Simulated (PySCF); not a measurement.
Intended: thioethanol (C$_{2}$H$_{6}$S), singlet, at a GFN2-xTB geometry, PySCF with MP2/6-31G.

Input for PySCF:
```python
from pyscf import gto, scf, mp

mol = gto.Mole()
mol.atom = '''
C     1.52061639    0.69110205   -0.00537013
Cc     0.01160357    0.83116525    0.00317706
S    -0.76180616   -0.83788851    0.00077464
H    -2.02039087   -0.40414507    0.00913826
H    -0.33041049    1.34965505    0.89884698
H    -0.33986788    1.35660473   -0.88474809
H     1.98452811    1.67524859   -0.00399531
H     1.85553895    0.14418625    0.87317856
H     1.84618103    0.15106283   -0.89165625
'''
mol.basis = '6-31g'
mol.verbose = 4
mol.build()

mf = scf.RHF(mol)
mf.kernel()

pt = mp.MP2(mf)
pt.kernel()
print('E(MP2) = %.10f' % pt.e_tot)
```

What the program printed (banner, timings and long lists left out):

```
Traceback (most recent call last):
  File "input.py", line 17, in <module>
  File "site-packages/pyscf/gto/mole.py", line 2558, in build
  File "site-packages/pyscf/gto/mole.py", line 394, in format_atom
  File "site-packages/pyscf/gto/mole.py", line 394, in <listcomp>
  File "site-packages/pyscf/gto/mole.py", line 373, in str2atm
  File "site-packages/pyscf/data/elements.py", line 1218, in _atom_symbol
RuntimeError: Unsupported atom symbol CC
```

Find the mistake and give the fix.

The element symbol of atom 2 was typed as Cc. The program stops before any SCF cycle: `RuntimeError: Unsupported atom symbol CC`. Mend: type C.
```diff
-Cc     0.01160357    0.83116525    0.00317706
+    C     0.01160357    0.83116525    0.00317706
```
The mended run converges to -476.91046 Eh.
